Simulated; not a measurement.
Program: an electronic-structure code.

Basis-set series for CH$_{4}$BClSe (`C[Se]BCl`). Charge 0, multiplicity 1. All single points use the PBE0-D4/def2-TZVP geometry. It is one conformer, not always the lowest.

```tsv
functional	basis	functions	energy (Eh)	HOMO (eV)	LUMO (eV)
PBE0-D4	def2-TZVPP	208	-2926.69626	-7.31	-1.22
PBE0-D4	def2-QZVPP	393	-2926.76395	-7.33	-1.27
ωB97M-V	def2-TZVPP	208	-2927.01375	-9.40	0.74
ωB97M-V	def2-QZVPP	393	-2927.07907	-9.42	0.66
```

(1) Give the rows for def2-SVP. (Estimate.)

## Answers

(1) The calculation gave: 
| functional | basis | functions | energy (Eh) | HOMO (eV) | LUMO (eV) |
| --- | --- | --- | --- | --- | --- |
| PBE0-D4 | def2-SVP | 98 | -2926.17342 | -7.23 | -1.03 |
| ωB97M-V | def2-SVP | 98 | -2926.48895 | -9.30 | 1.02 |

Positive LUMOs are unbound and depend on the basis. Scalar relativity is left out up to krypton.

Wall-clock times of runs on this molecule (8 atoms): PBE0-D4/def2-SVP single point, 1.1 s; PBE0-D4/def2-TZVP vibrational analysis, 91 s. They ran on 4 threads of Arm Neoverse V1. The hosts were shared, so the times are rough. The program was a development build.
